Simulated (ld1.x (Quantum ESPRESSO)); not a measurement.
**Configuration tests for chromium (PAW)**

ld1.x (Quantum ESPRESSO) 7.5 input, shortened:

```
&input
   title='Cr', zed=24., rel=2, dft='PBE', iswitch=3,
   config='[Ar] 3d4 4s0 4p0', rel_dist='average'
 /
 &inputp
   pseudotype=3, lpaw=.true., tm=.true., lloc=-2, rcloc=1.65,
   nlcc=.true., new_core_ps=.true.,
   which_augfun='BESSEL', rmatch_augfun=1.15
 /
6
4S  1  0   0.00   0.00  1.90  2.05  0.0
4S  1  0   0.00  -0.85  1.90  2.05  0.0
4P  2  1   0.00   0.00  2.00  2.70  0.0
4P  2  1   0.00  -0.50  2.00  2.70  0.0
3D  3  2   4.00   0.00  1.45  1.70  0.0
3D  3  2   0.00   1.40  1.45  1.70  0.0
 &test
   configts(1)='3d4 4s0 4p0'
 /
```

Open shells are filled in proportion to 2j + 1 (rel_dist='average').

Energies are relative to the spin-unpolarised reference configuration 3d4 4s0 4p0; without spin polarisation the order of configurations can differ from experiment. Not all tests gave a result: test run stopped at test 5 of 7 (negative rho), 1 before it not solved. Left out of the table: 3d5 4s1 4p0 (solver errors, printed error -3.0 eV).

| valence configuration | charge | ΔE all-electron (eV) | error AE − PS (meV) |
| --- | --- | --- | --- |
| 3d5 4s0 4p0 | +1 | -16.052 | -129 |
| 3d3 4s0 4p0 | +3 | 30.748 | -394 |
| 3d2 4s0 4p0 | +4 | 79.107 | -2183 |

Levels in the configuration 3d3 4s0 4p0:

```
   level  all-electron (eV)  pseudo (eV)
3d j=3/2            -39.186      -40.126
3d j=5/2            -39.076      -40.012
```

The ghost test of this file was not conclusive.

The run behind this took 3.2 s (wall time) on one thread (processor not recorded).
